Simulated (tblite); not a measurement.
Species: C₄H₆Cl₃ (doublet state).
Z-matrix (Å and degrees, GFN2-xTB geometry), rows numbered from 1:
```
C 
C   1  1.4725
C   2  1.5426  1  113.14
C   3  1.5153  2  112.62  1   -70.94
Cl  4  1.7881  3  109.74  2   178.03
Cl  4  1.7725  3  111.60  2    58.39
Cl  4  1.7777  3  111.21  2   -62.83
H   1  1.0728  2  119.94  3   -51.97
H   1  1.0704  2  121.33  3   132.66
H   2  1.0999  1  109.99  3   117.83
H   2  1.0902  1  110.76  3  -123.50
H   3  1.0917  2  109.45  1    49.41
H   3  1.0916  2  110.04  1   168.80
```

Computed geometry: GFN2-xTB, gas phase. This method treats the open shell by occupation alone, without spin polarisation.

Masses are those of the commonest isotopes; rigid-rotor values at the optimised geometry. The values belong to one conformer with, in the numbering `[CH2:1][CH2:2][CH2:3][C:4]([Cl:5])([Cl:6])[Cl:7]`, H–C1–C2–C3 -52° and 133°, C1–C2–C3–C4 -71°.

Problem. What are A, B and C (MHz)?

Solution. Ia = 272.32, Ib = 436.52, Ic = 479.10 u·Å²; 505379 MHz·u·Å²/I gives A = 1856, B = 1158, C = 1055 MHz.

Problem. Classify the top.

Solution. An asymmetric top: κ = (2 × 1158 − 1856 − 1055)/(1856 − 1055) = -0.74.

Problem. What does the inertial defect say?

Solution. Not planar: Δ = Ic − Ia − Ib = -229.74 u·Å². For a rigid frame Δ = −2 Σ m c², so Σ m c² = 114.87 u·Å² lies off the ab plane: 11.74 from hydrogen and 103.13 from heavier atoms. The atom farthest from that plane is 1.99 Å away.

Problem. Give the coordinates in the principal-axis frame, origin at the centre of mass.

Solution. The sense of each axis is arbitrary; atoms in the order of the calculation.
```tsv
atom	mass (u)	a (Å)	b (Å)	c (Å)
C1	12.000	2.818	0.367	-0.198
C2	12.000	2.037	-0.671	-0.892
C3	12.000	0.633	-0.192	-1.314
C4	12.000	-0.300	-0.009	-0.134
Cl5	34.969	-1.882	0.600	-0.702
Cl6	34.969	0.347	1.157	1.034
Cl7	34.969	-0.582	-1.549	0.707
H8	1.008	2.935	1.336	-0.642
H9	1.008	3.338	0.155	0.714
H10	1.008	2.543	-0.961	-1.824
H11	1.008	1.948	-1.565	-0.275
H12	1.008	0.716	0.765	-1.834
H13	1.008	0.177	-0.918	-1.989
```

Problem. Where do the levels up to J = 5 lie, in MHz?

Solution. Above 0(0,0):
J = 1: 1(0,1) 2213, 1(1,1) 2911, 1(1,0) 3014
J = 2: 2(0,2) 6627, 2(1,2) 7233, 2(1,1) 7542, 2(2,1) 9636, 2(2,0) 9646
J = 3: 3(0,3) 13223, 3(1,3) 13710, 3(1,2) 14327, 3(2,2) 16274, 3(2,1) 16326, 3(3,1) 20028, 3(3,0) 20028
J = 4: 4(0,4) 21974, 4(1,4) 22335, 4(1,3) 23360, 4(2,3) 25116, 4(2,2) 25267, 4(3,2) 28897, 4(3,1) 28902, 4(4,1) 34127, 4(4,0) 34127
J = 5: 5(0,5) 32853, 5(1,5) 33102, 5(1,4) 34626, 5(2,4) 36155, 5(2,3) 36491, 5(3,3) 39990, 5(3,2) 40008, 5(4,2) 45213, 5(4,1) 45213, 5(5,1) 51937, 5(5,0) 51937

For this open shell read J as N, the rotation without spin; fine and hyperfine splittings come on top. Its GFN2-xTB frequencies are all real (lowest 52 cm⁻¹). These are rigid-rotor constants of the computed structure; measured ground-state constants (B0) also hold zero-point vibration.

On Arm Neoverse V1, one thread, no GPU, on a shared host, this took 0.78 s wall. These figures are those of the optimisation.
